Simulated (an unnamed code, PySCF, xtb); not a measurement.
Pulling on the Ge1–H3 bond in GeH3I (SMILES [GeH3][I]) (multiplicity 1 held, fragments rigid). Energies count from the point at 1.533 Å.
Geometry at that point (charge 0, multiplicity 1):
```xyz
5

Ge    -1.51348    -0.02836    -0.00005
I      1.02558     0.01922     0.00003
H     -1.95179    -1.26717    -0.78974
H     -1.97362    -0.10568     1.46032
H     -1.99918     1.26185    -0.67076
```

| level | energy at R = 4.906 Å (eV) | cost |
|---|---|---|
| GFN2-xTB | 3.999 | - |
| R-HF/3-21G | 7.471 | - |
| U-HF/LANL2DZ | 2.823 | - |
| R-HF/def2-TZVPP | 7.188 | - |
| U-HF/def2-TZVPP | 2.930 | - |
| R-PBE/def2-TZVPP | 4.692 | ×1 |
| R-r2SCAN/def2-TZVPP | 5.100 | ×2 |
| R-B3LYP/LANL2DZ | 5.386 | - |
| R-B3LYP/def2-TZVPP | 5.179 | ×1 |
| U-B3LYP/def2-TZVPP | 3.652 | - |
| R-wB97X-V/def2-TZVPP | 6.606 | ×2 |
| R-MP2/def2-TZVPP | 4.926 | - |
| U-MP2/def2-TZVPP | 3.622 | - |
| R-SCS-MP2/def2-TZVPP | 4.564 | - |
| U-CCSD/def2-TZVPP | 3.717 | - |
| R-CCSD(T)/def2-TZVPP | 3.286 | ×8 |
| U-CCSD(T)/def2-TZVPP | 3.718 | - |
| CASSCF(2,2)/def2-TZVPP | 3.370 | - |
| FIC-MRCISD on CASSCF(2,2)/def2-TZVPP | 3.698 | - |
| FIC-MRCISD+Q on CASSCF(2,2)/def2-TZVPP | 3.734 | - |

The rows run from 2.823 (U-HF/LANL2DZ) to 7.471 eV (R-HF/3-21G). In def2-TZVPP the value moves U-HF 2.930, U-MP2 3.622, U-CCSD 3.717, U-CCSD(T) 3.718, a shift of 0.789 from U-HF to U-CCSD(T). The 4 R-functionals in def2-TZVPP without D3 or D4 span 1.914, from R-PBE to R-wB97X-V. The R-CCSD(T) value of 3.286 eV, below U-CCSD(T) (3.718) and FIC-MRCISD+Q (3.734), is a failure of restricted coupled cluster at so long a bond, where the perturbative triples overshoot on a closed-shell reference, and is not the bond's true energy.

Restricted levels (R-, RO-) in cc, def2 and unpolarised 6-31G sets keep to the state of the molecule at rest. U- levels take the lowest unrestricted solution at each point, which mixes spins at long bonds. Active spaces are followed from a long bond inwards. Curves can end on different states.

Frozen-core correlation. Filled d and f shells under p-block atoms count as core. Rows in 3-21G, LANL2DZ carry no dispersion term and start afresh at each structure; the Pople sets are all-electron and without relativity. LANL2DZ brings its own core potentials from Na on.

Doubts at one or more of the structures used: a restricted determinant that unrestricted orbitals would lower (R-HF/3-21G, R-HF/def2-TZVPP, R-PBE/def2-TZVPP, R-r2SCAN/def2-TZVPP, R-B3LYP/def2-TZVPP, R-wB97X-V/def2-TZVPP, R-MP2/def2-TZVPP, R-SCS-MP2/def2-TZVPP, R-CCSD(T)/def2-TZVPP); a spin-contaminated determinant (U-HF/LANL2DZ, U-HF/def2-TZVPP, U-B3LYP/def2-TZVPP, U-MP2/def2-TZVPP, U-CCSD/def2-TZVPP, U-CCSD(T)/def2-TZVPP); other coupled-cluster roots lie near (R-CCSD(T)/def2-TZVPP); T1 above 0.05 (R-CCSD(T)/def2-TZVPP).

The values were computed with the unnamed code (Gaussian orbitals); PySCF for 3-21G rows, LANL2DZ rows; xtb for the GFN methods. Values without a source in brackets are computed. In def2 rows elements past Kr take small-core potentials, without spin–orbit coupling. The GFN methods have no spin term and hold the electronic entropy of 300 K.

Costs are rough ratios of core time to R-PBE/def2-TZVPP (about 4 s over the structures, on one shared machine); a dash marks a level with no comparable run of its own.

The unnamed code is a first-principles code.
